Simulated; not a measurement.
Reactions of C₂H₁₀NPSi, SMILES `CCN([SiH3])P`.

Calculated with an electronic-structure code (gas phase, PBE0-D4/def2-TZVP geometries, no zero-point term in ΔE). CCSD(T)/CBS is the MP2 limit (def2-TZVPP, def2-QZVPP) plus CCSD(T) − MP2 in def2-TZVPP, frozen cores. This one scheme is used for every species. Functionals use def2-TZVPP. B3LYP here is the variant with VWN-RPA as its local correlation; programs differ in this. def2 core potentials past Kr. For Sb outer-core shells are correlated without core-valence functions, which leaves a few kJ/mol of doubt a bond. Each species was taken in one conformer, which may not be the lowest.

```
                                                               reaction  CCSD(T)/CBS(def2) (eV)
                  `CCN([SiH3])P` + `O[SiH3]` → `[SiH3]OP` + `CCN[SiH3]`                    0.04
                `CCN([SiH3])P` + `CCC(=O)O` → `CCOC(=O)CC` + `[SiH3]NP`                    0.05
`CCN([SiH3])P` + `B[SiH](O)[SiH3]` → `O[SiH]([SiH3])P` + `BN([SiH3])CC`                   -2.12
     `CCN([SiH3])P` + `[CH3][SbH][OH]` → `CC[O][SbH][CH3]` + `[SiH3]NP`                       ?
                `CCN([SiH3])P` + `O[SiH2]O` → `O[SiH2]OP` + `CCN[SiH3]`                    0.06
                          `CCN([SiH3])P` + `NCS` → `NCSP` + `CCN[SiH3]`                   -0.38
                              `CCN([SiH3])P` + H₂S → `PS` + `CCN[SiH3]`                       ?
                        `CCN([SiH3])P` + `CNC` → `CN(C)P` + `CCN[SiH3]`                    0.05
```

(1) Fill in the missing values. (An estimate is asked.)

Largest T1 diagnostic: 0.014, for `CCC(=O)O`.

## Answers

(1) The program gave: `CCN([SiH3])P` + `[CH3][SbH][OH]` → `CC[O][SbH][CH3]` + `[SiH3]NP`: +0.15 eV; `CCN([SiH3])P` + H₂S → `PS` + `CCN[SiH3]`: -0.14 eV.

Wall-clock times of runs on species here (3 to 17 atoms): PBE0-D4/def2-TZVPP single point (20 runs), 0.25 to 14 s each on 2 to 4 threads, plus one NVIDIA H100 GPU for 3 of the runs; PBE0-D4/def2-TZVP vibrational analysis (16 runs), 2.9 s to 7.2 min each on 2 to 4 threads. They ran on various AMD EPYC and Arm Neoverse processors (where recorded). Some hosts and some GPUs were shared, and the program was a development build.
